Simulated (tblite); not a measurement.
C5H10NP.
Structure used (GFN2-xTB), in Å, numbered top down from 1:
```xyz
17
C5H10NP angstrom
C      1.6600   -0.5719    0.8159
P      0.7305    0.2590   -0.5018
N      1.7720    0.8058   -1.5193
C     -0.6186   -0.9556   -0.9483
C     -1.6382   -0.7555    0.1231
C     -1.5776    0.3842    0.7965
C     -0.4971    1.3371    0.4061
H      2.3357    0.1570    1.2586
H      2.2498   -1.3640    0.3590
H      0.9910   -0.9805    1.5703
H      1.3866    1.2982   -2.3133
H     -1.0153   -0.6904   -1.9345
H     -0.2473   -1.9811   -1.0055
H     -2.3710   -1.5239    0.3158
H     -2.2562    0.6411    1.5951
H     -0.8668    2.1025   -0.2853
H     -0.0445    1.8499    1.2576
```

Calculated harmonic vibrations of the isolated species, GFN2-xTB (tblite), most abundant isotopes, no scaling. Against measured fundamentals such values can be off by several per cent, at times by over 20. One conformer, not necessarily the lowest.

Harmonic wavenumbers (cm⁻¹): 93.8, 142.5, 189.5, 231.9, 271.0, 293.0, 379.9, 426.3, 430.5, 613.2, 637.5, 716.8, 722.8, 751.0, 776.8, 795.4, 848.5, 853.5, 887.8, 933.4, 994.0, 1009.1, 1065.2, 1072.9, 1117.8, 1189.2, 1189.7, 1227.3, 1299.2, 1306.9, 1409.3, 1423.7, 1427.3, 1430.7, 1688.8, 2910.0, 2912.9, 2958.6, 2961.3, 3003.9, 3011.8, 3017.9, 3078.8, 3093.9, 3397.6.

A = 3615, B = 1859, C = 1814 MHz; mass 115.055 u (most abundant isotopes); point group Cs, symmetry number 1.

**Question.** Zero-point energy?

**Answer.** ½Σν̃ = 30096 cm⁻¹ = 360.03 kJ/mol.

**Question.** What is S at 400 K and 1 bar for an ideal gas of classical rigid rotors and harmonic oscillators?

**Answer.** Translation 174.15, rotation 119.43, vibration 119.51: S = 413.1 J/(mol K).

**Question.** And Cp and H(400 K) − H(0)?

**Answer.** Cp = 181.50 J/(mol K), of which vibrations give 148.24 (their classical limit is 45 R = 374.2); H(400 K) − H(0) = 40.94 kJ/mol without the zero-point energy, 27.64 from vibrations.

**Question.** How do the functions run with temperature in this model?

**Answer.** 
| T (K) | S (J/(mol K)) | Cp (J/(mol K)) | H − H(0) (kJ/mol) | G − H(0) (kJ/mol) | ln q(vib) |
| --- | --- | --- | --- | --- | --- |
| 150 | 291.8 | 81.2 | 7.98 | -35.80 | 1.32 |
| 250 | 342.6 | 121.6 | 18.08 | -67.56 | 3.07 |
| 298.15 | 365.7 | 141.9 | 24.42 | -84.61 | 4.00 |
| 600 | 498.4 | 239.2 | 83.43 | -215.63 | 10.29 |
| 900 | 606.5 | 292.7 | 163.90 | -381.92 | 16.48 |

q(vib) and H(0) count from the zero-point level.

**Question.** What must be added to the electronic energy to get the Gibbs energy at 400 K and 1 bar?

**Answer.** ZPE + [H(400 K) − H(0)] − T·S = 360.03 + 40.94 − 165.24 = 235.73 kJ/mol.

Hindered rotation and anharmonicity are outside this model. Other conformers, if any are populated, would add a mixing term that is left out.

Run time: the GFN2-xTB harmonic vibrations run behind this (17 atoms in its input) took 0.53 s (wall time) on one thread of Arm Neoverse V1. The host was shared, so the time is rough.
